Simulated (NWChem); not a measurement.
|  | SMILES | formula | geometry optimised at |
|---|---|---|---|
| A | CB(O)Cl | CH4BClO | PBE0/def2-SVP |
| B | CB(O)Br | CH4BBrO | PBE0/def2-SVP |
| C | CB(O)I | CH4BIO | PBE0/def2-SVP |
| D | OBC | CH5BO | PBE0/def2-SVP |

### Question
Rank by vertical ionisation energy (ΔSCF), lowest first, as NWChem gives it at CAM-B3LYP/def2-SVP; def2 core potentials past Kr. Flexible species stand in one conformer each, which need not be the lowest.

### Answer
C (9.87 eV), B (10.81 eV), D (11.22 eV), A (11.44 eV)
